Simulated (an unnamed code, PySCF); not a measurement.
In(H)3(OMe2) (C2H9InO), SMILES O(C)C.[InH3] (of its parts, which are bonded in the computed structure), neutral, multiplicity 1. Atoms are numbered in the order given.

```xyz
13

In     0.8615    -0.2158     0.4244
H      0.5342    -1.9169     0.6357
H      1.9233     0.3333    -0.8469
H      0.4749     0.8836     1.7298
C     -1.2802     1.4728    -1.4527
O     -1.1536     0.2133    -0.8119
C     -2.3711    -0.2941    -0.2891
H     -1.6273     2.2461    -0.7438
H     -0.2892     1.7476    -1.8362
H     -1.9927     1.4045    -2.2932
H     -3.1143    -0.4125    -1.0969
H     -2.7810     0.3777     0.4866
H     -2.1552    -1.2748     0.1542
```
Charge 0, spin multiplicity 1.

Geometry optimised at B3LYP-D3(BJ)/def2-SVP. The structure was generated by enumeration; whether it is a known compound was not checked. The def2 effective core potentials stand for the cores of In; spin–orbit coupling is left out.

Two levels are set side by side: PBE-D3(BJ)/def2-SVP (unnamed code) and B3LYP-D3(BJ)/def2-SVP (unnamed code). Each level has its own optimised geometry; the coordinates shown are those of the second. Frequencies come from the Hessian of PySCF at each geometry. Differences are taken from unrounded values.

| quantity | B3LYP-D3(BJ) |
|---|---|
| mean bond length (Å) | 1.424 |
| bond In1–O6 (Å) | 2.403 |
| bond C5–O6 (Å) | 1.419 |
| bond O6–C7 (Å) | 1.419 |
| bond In1–H2 (Å) | 1.745 |
| bond In1–H3 (Å) | 1.745 |
| bond In1–H4 (Å) | 1.750 |
| bond C5–H8 (Å) | 1.105 |
| bond C5–H9 (Å) | 1.098 |
| bond C5–H10 (Å) | 1.104 |
| bond C7–H11 (Å) | 1.104 |
| bond C7–H12 (Å) | 1.105 |
| bond C7–H13 (Å) | 1.098 |
| highest harmonic wavenumber (cm⁻¹) | 3157 |
| mean harmonic wavenumber (cm⁻¹) | 1312 |
| zero-point energy (kcal/mol) | 61.90 |

**Question.** What does PBE-D3(BJ) give, and how far is it from B3LYP-D3(BJ)? (An estimate is asked for; the answer gives what the named calculation found.)

**Answer.** 
| quantity | PBE-D3(BJ) | PBE-D3(BJ) minus B3LYP-D3(BJ) |
|---|---|---|
| mean bond length (Å) | 1.432 | 0.008 |
| bond In1–O6 (Å) | 2.417 | 0.014 |
| bond C5–O6 (Å) | 1.424 | 0.005 |
| bond O6–C7 (Å) | 1.424 | 0.005 |
| bond In1–H2 (Å) | 1.751 | 0.006 |
| bond In1–H3 (Å) | 1.751 | 0.006 |
| bond In1–H4 (Å) | 1.757 | 0.007 |
| bond C5–H8 (Å) | 1.114 | 0.009 |
| bond C5–H9 (Å) | 1.106 | 0.008 |
| bond C5–H10 (Å) | 1.113 | 0.009 |
| bond C7–H11 (Å) | 1.113 | 0.009 |
| bond C7–H12 (Å) | 1.114 | 0.009 |
| bond C7–H13 (Å) | 1.106 | 0.008 |
| highest harmonic wavenumber (cm⁻¹) | 3093 | -64 |
| mean harmonic wavenumber (cm⁻¹) | 1276 | -36 |
| zero-point energy (kcal/mol) | 60.21 | -1.69 |

GGA bonds tend to be longer and softer than those of functionals with exact exchange. Differences between two approximate levels are no errors against the true value.
